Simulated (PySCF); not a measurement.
**A survey of $^{31}$P NMR shifts**

Calculated, not measured (PySCF 2.14.0 with density-fitted response routines): PBE0/pcSseg-1 with gauge-including orbitals, structure optimised with GFN2-xTB. One computed conformer, non-relativistic Hamiltonian, rapidly exchanging positions averaged, in vacuum.

Shieldings were converted by a linear fit to measured shifts: $^{31}$P (scatter 18.1 ppm rms vs H3PO4, solution or neat liquid). Occasional misses reach two or three times the rms, and more in compound classes unlike the fitted ones.

Question: Give the $^{31}$P shifts of `COc1ccpc(Cl)p1`.

Answer: 
| compound | environment | δ (ppm) |
| --- | --- | --- |
| [CH3:1][O:2][c:3]1[cH:4][cH:5][p:6][c:7]([Cl:8])[p:9]1 | P6: phosphorus bonded to 2 C, in a 6-membered ring | 192.7 |
| [CH3:1][O:2][c:3]1[cH:4][cH:5][p:6][c:7]([Cl:8])[p:9]1 | P9: phosphorus bonded to 2 C, in a 6-membered ring | 166.5 |

Question: Order these by $^{31}$P shift, lowest first.
A. COC[Si@@H](P)[SiH](C)C
B. C/C=P\C(F)(F)C(F)(F)F
C. CCc1oc(C(C)=O)c(Cl)p1
D. CSc1pcccp1
E. CC(C)c1cpc(Cl)s1

Answer: A (-252.4 ppm, phosphorus bonded to Si, 2 H), C (114.0 ppm, phosphorus bonded to 2 C, in a 5-membered ring), E (193.1 ppm, phosphorus bonded to 2 C, in a 5-membered ring), B (225.2 ppm, phosphorus bonded to 2 C), D (254.0 ppm, phosphorus bonded to 2 C, in a 6-membered ring).

Run times: 6 timed runs behind this (PBE0/pcSseg-1 NMR shielding; inputs of 14 to 23 atoms) took 26 s to 2.9 min of wall time each (median 1.7 min), on one thread of Arm Neoverse V1 or Intel Xeon at 2.5 GHz (where recorded). Some hosts were shared with other jobs.
